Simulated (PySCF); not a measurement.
Bonds: Al1-N2 1.996 Å, Al1-F9 1.670 Å, Al1-F10 1.672 Å, Al1-F11 1.667 Å, N2-C3 1.474 Å. N2 carries H4, H5; C3 carries H6, H7, H8.

- shielding tensors at B3LYP/pcSseg-1 (pcSseg-2 on Al) (GIAO)
- geometry from PBE0-D3(BJ)/def2-SVP
- program: PySCF
- no relativistic terms, rapidly exchanging positions averaged, in vacuum, single conformer

References, each an isolated molecule treated in the same way: TMS for ¹³C and ¹H; [Al(H2O)6]3+ for ²⁷Al; ¹⁵N against NH3; ¹⁹F against CFCl3.

```json
{"atoms": "Al1", "nucleus": "²⁷Al", "count": "1", "δ (ppm)": "67.4"}
{"atoms": "F9/F10/F11", "nucleus": "¹⁹F", "count": "3", "δ (ppm)": "-202.0"}
{"atoms": "H6/H7/H8", "nucleus": "¹H", "count": "3", "δ (ppm)": "?"}
{"atoms": "C3", "nucleus": "¹³C", "count": "1", "δ (ppm)": "?"}
{"atoms": "N2", "nucleus": "¹⁵N", "count": "1", "δ (ppm)": "40.5"}
{"atoms": "H4/H5", "nucleus": "¹H", "count": "2", "δ (ppm)": "1.75"}
```

Complete the table.

## Answers


- C3: 29.3 ppm, carbon bonded to N, 3 H
- H6/H7/H8: 2.80 ppm, hydrogen on a carbon bonded to N

The OH or NH signal is concentration- and solvent-dependent in practice; the value given is the gas-phase one. Shifts are as computed, not scaled to solution data. Of 1211 compounds with measured shifts, 218 miss one by over three times the rms of a fit or turn the order of signals round; such compounds aren't used in these exercises. Unscaled 19F shifts against computed CFCl3 carry errors that often reach 10 to 50 ppm. Experimental scales use liquid or dissolved standards, which lie at an offset from isolated NH3 (liquid NH3: subtract about 20 ppm).

Run time: the B3LYP/pcSseg-1 Al:pcSseg-2 NMR shielding run behind this (11 atoms in its input) took 8.4 s of wall time on one thread of Intel Xeon 6975P-C, with a peak memory of 0.77 GiB. The host was shared, so the time is rough.
